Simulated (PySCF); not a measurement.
A species of formula C4H14BN has this rotational fingerprint, computed with PBE0-D3(BJ)/def2-SVP geometry optimisation, gas phase (PySCF 2.14.0):

```
Rotational constants : A = 4165, B = 2216, C = 1582 MHz
Dipole components    : |μa| = 2.54 D, |μb| = 3.46 D, |μc| = 1.94 D
Inertial defect      : -29.95 u·Å²
κ                    : -0.51
```

Question: Which structure is it? (One computed conformer of each.)
A. B(NH2Me)Me3, `CN->B(C)(C)C`
B. `[CH3:1][CH2:2][B@@H-:3]([CH3:4])[NH2+:5][CH3:6]` with C1–C2–B3–C4 -179°, C2–B3–N5–C6 172°
C. `[H]B([H])([H])<-NC(C)(C)C` (B(NH2tBu)H3)

Answer: B. It is CC[B@@H-](C)[NH2+]C, an asymmetric top, point group C1. The candidates at the same level (rigid rotor, commonest isotopes):

```json
{"SMILES": "CC[B@@H-](C)[NH2+]C", "A (MHz)": "4165", "B (MHz)": "2216", "C (MHz)": "1582", "μa (D)": "2.54", "μb (D)": "3.46", "μc (D)": "1.94", "Δ (u·Å²)": "-29.95", "point group": "C1", "rotor": "asymmetric top"}
{"SMILES": "CN->B(C)(C)C", "A (MHz)": "3732", "B (MHz)": "2341", "C (MHz)": "2339", "μa (D)": "4.18", "μb (D)": "2.12", "μc (D)": "0.78", "Δ (u·Å²)": "-135.24", "point group": "Cs", "rotor": "–"}
{"SMILES": "[H]B([H])([H])<-NC(C)(C)C", "A (MHz)": "4290", "B (MHz)": "2478", "C (MHz)": "2478", "μa (D)": "5.25", "μb (D)": "1.87", "μc (D)": "0.46", "Δ (u·Å²)": "-117.79", "point group": "–", "rotor": "–"}
```

`[H]B([H])([H])<-NC(C)(C)C` has C 57 % too high; `CN->B(C)(C)C` has C 48 % too high. No structure here is proved a minimum.

Time and hardware: 3 timed runs behind this (PBE0-D3(BJ)/def2-SVP geometry optimisation; inputs of 20 atoms) took 88 s to 3.5 min of wall time each, on one thread of various AMD EPYC, Arm Neoverse and Intel Xeon processors. The hosts were shared, so the times are rough.
